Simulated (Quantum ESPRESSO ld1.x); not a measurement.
Species: Cf93+. Configuration: [He] 2s2 2p1.

Method: scalar-relativistic Kohn-Sham, revPBE, spin-unpolarised, spherical densities, point nucleus; computed with ld1.x of Quantum ESPRESSO 7.5.

Energy parts (Ry):
| part | energy |
|---|---|
| total | -30515.010 |
| kinetic | 42153.393 |
| electron-nucleus | -73219.488 |
| Hartree | 791.180 |
| exchange-correlation | -240.095 |

Orbitals (lengths in bohr, moments of r in powers of bohr; r(max) is where P^2 peaks; r(90%) holds 90 % of the orbital's charge):
orbital  occ.  eigenvalue (Ry)       <r^4>  r(90%)      <r>    r(max)
1s          2         -10940.5   1.356e-07  0.0230  0.01233  0.007173
2s          2         -2754.54  0.00001593  0.0787  0.05040   0.04280
2p          1         -2396.85  0.00001471  0.0772  0.04736   0.03697
3s          0         -1155.63   0.0004055   0.176   0.1204    0.1148
3p          0         -1050.70   0.0004488   0.181   0.1218    0.1161

The highest occupied level is 2p at -32611 eV. The density falls to 0.001 e/bohr^3 at r = 0.22 bohr. For comparison, the ionisation energy in NIST's Atomic Spectra Database is 37100 eV (theoretical). In exact Kohn-Sham theory the highest level is minus the ionisation energy, but local and semilocal functionals leave it too shallow, through self-interaction and a potential that decays too fast; potentials with the right tail come closer. Summed over all electrons, <r^2> = 0.009219 bohr^2, which gives a Langevin (diamagnetic) susceptibility term of -0.0073 x 10^-6 cm^3/mol.

Run on one thread of a shared host, so times are rough (Intel(R) Xeon(R) Processor @ 2.60GHz): 0.44 s of CPU time, 0.7 s wall, 29 iterations on 2149 mesh points.

Beside tabulated values, note that spin-unpolarised runs miss the spin-polarisation part of the exchange energy of open shells, and scalar-relativistic runs lack spin-orbit coupling.
